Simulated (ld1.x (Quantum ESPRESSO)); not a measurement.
# Pseudopotential generation for Pm: RRKJ, BLYP, scalar-relativistic.

| Quantity | Value |
| --- | --- |
| Element | promethium |
| Generator | ld1.x (Quantum ESPRESSO) 7.5 |
| Type | norm-conserving RRKJ (Kleinman–Bylander form) |
| Functional | BLYP |
| Relativity | scalar-relativistic |
| Frozen core | [Kr] 4d10 |
| Valence charge | 15 |
| Reference configuration | 4f5 5s2 5p6 5d0 6s2 6p0 |
| Partial waves | 5s (bound): rc 1.90 bohr; 5d (bound, empty): rc 3.50 bohr; 4f (bound): rc 1.05 bohr; 5p (bound): rc 2.40 bohr |
| Local potential | the p channel |
| Core correction | a·sin(br)/r model core inside 0.70 bohr |
| rho0 | 0.02 |

Occupied shells without a wave of their own: 6s. They enter only through the test configuration that unscreens the potential, and ld1.x also counts them in the model core charge.

(1) Does this generation succeed?

## Answers

(1) No. ld1.x (Quantum ESPRESSO) 7.5 stopped with "run_pseudo: Errors in PS-KS equation": the pseudo-atom solver did not find the valence states with the expected number of nodes, which is the usual sign of a ghost state. Before that it printed "Warning: n=2, l=0 expected 1 nodes, found 2".

Timing: the calculation behind this lasted 1.6 s of wall time on one thread (processor not recorded).
